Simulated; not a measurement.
One composition, many first guesses: O3Si3. Multiplicity 1 throughout.

The numbers are results of PBE-D3(BJ)/def2-TZVP, restricted as run, not measurements.

```json
[
 {"": "A", "start": "planar ring, atoms in the order Si-O-Si-O-Si-O", "first stationary point": "minimum", "final structure": "network as at the start; planar, 6 bonds (3 O with 2 neighbours, 3 Si with 2 neighbours)", "point group": "D3h", "ΔE (kcal/mol)": "0.0"},
 {"": "B", "start": "trigonal prism, atoms in the order Si-O-Si-O-Si-O", "first stationary point": "minimum", "final structure": "planar, 6 bonds (2 O with 1 neighbour, 1 O with 2 neighbours, 1 Si with 2 neighbours, 2 Si with 3 neighbours)", "point group": "Cs", "ΔE (kcal/mol)": "76.3"},
 {"": "C", "start": "chair, atoms in the order Si-O-Si-O-Si-O", "first stationary point": "minimum", "final structure": "network as at the start; planar, 6 bonds (3 O with 2 neighbours, 3 Si with 2 neighbours)", "point group": "D3h", "ΔE (kcal/mol)": "0.0"},
 {"": "D", "start": "linear chain, atoms in the order Si-O-Si-O-Si-O", "first stationary point": "minimum", "final structure": "planar, 6 bonds (3 O with 2 neighbours, 3 Si with 2 neighbours)", "point group": "D3h", "ΔE (kcal/mol)": "0.0"},
 {"": "E", "start": "planar triangle, atoms in the order Si-O-Si-O-Si-O", "first stationary point": "minimum", "final structure": "network as at the start; planar, 6 bonds (3 O with 2 neighbours, 3 Si with 2 neighbours)", "point group": "D3h", "ΔE (kcal/mol)": "0.0"},
 {"": "F", "start": "ladder, atoms in the order Si-O-Si-O-Si-O", "first stationary point": "minimum", "final structure": "planar, 6 bonds (3 O with 2 neighbours, 3 Si with 2 neighbours)", "point group": "D3h", "ΔE (kcal/mol)": "0.0"},
 {"": "G", "start": "pentagonal pyramid, atoms in the order Si-O-Si-O-Si-O", "first stationary point": "minimum", "final structure": "planar, 6 bonds (3 O with 2 neighbours, 3 Si with 2 neighbours)", "point group": "D3h", "ΔE (kcal/mol)": "0.0"},
 {"": "H", "start": "octahedron, atoms in the order Si-O-Si-O-Si-O", "first stationary point": "minimum", "final structure": "planar, 6 bonds (3 O with 2 neighbours, 3 Si with 2 neighbours)", "point group": "D3h", "ΔE (kcal/mol)": "0.0"}
]
```

ΔE is the electronic energy of the final structure above the lowest one found. Bonds are judged by distance (1.2 times the sum of covalent radii, 1.32 for bridging hydrogen, 1.5 where pieces are held stiffly; atoms across a flat four-ring of two O, N, S or halogen bridges, and doubly bridged s-block atoms, are not joined). These are local relaxations, not a global search.
The multiplicity was held at 1; other spin states were not compared, and one may lie lower.
D: The run left the line of its start without a push: numerical noise or an electronic solution of lower symmetry bent it.
